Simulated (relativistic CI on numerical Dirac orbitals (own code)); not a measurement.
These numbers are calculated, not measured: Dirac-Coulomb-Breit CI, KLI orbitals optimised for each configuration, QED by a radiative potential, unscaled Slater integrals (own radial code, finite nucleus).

The strongest absorption lines from the ground level of an ion, among the configurations computed and to levels below about 481 eV (vacuum wavelength in Å, gf): 33.162 (4.7), 33.170 (2.3), 33.370 (2.9), 41.405 (12), 41.497 (24), 41.635 (17), 51.225 (1.7), 51.266 (2.1).

Q: Which ion is it?
A. Cn³⁵⁺
B. Og⁴¹⁺
C. Mc⁴⁰⁺
D. Mc³⁸⁺

A: D. Mc³⁸⁺ has 77 electrons and the ground level 5s²5p⁶5d⁹ ²D5/2; the strongest line goes to 5s²5p⁶5d⁸5f ²F°7/2. The pattern of lines fixes the number of electrons, and along that sequence the line energies rise steadily with the charge (about as its square where n changes within one kind of shell, about linearly where n is kept but much faster in heavy ions where fine structure, which grows about as Z⁴, sets the gap, and irregularly where shells cross), which fixes Z. Configurations outside the model, such as inner-shell arrays, can give stronger lines. At this charge energies of transitions that change n are usually good to better than 1 %, and those within a shell (Δn = 0) to a few per cent.

LS names give the leading component of a level, which can be under half, so a name can repeat, a term be missing and a line seem to break the LS rules.

Timing: the calculation behind this took 2.1 s of wall time on one thread of Intel Xeon 6975P-C (Granite Rapids). The host was shared, so the time is rough.
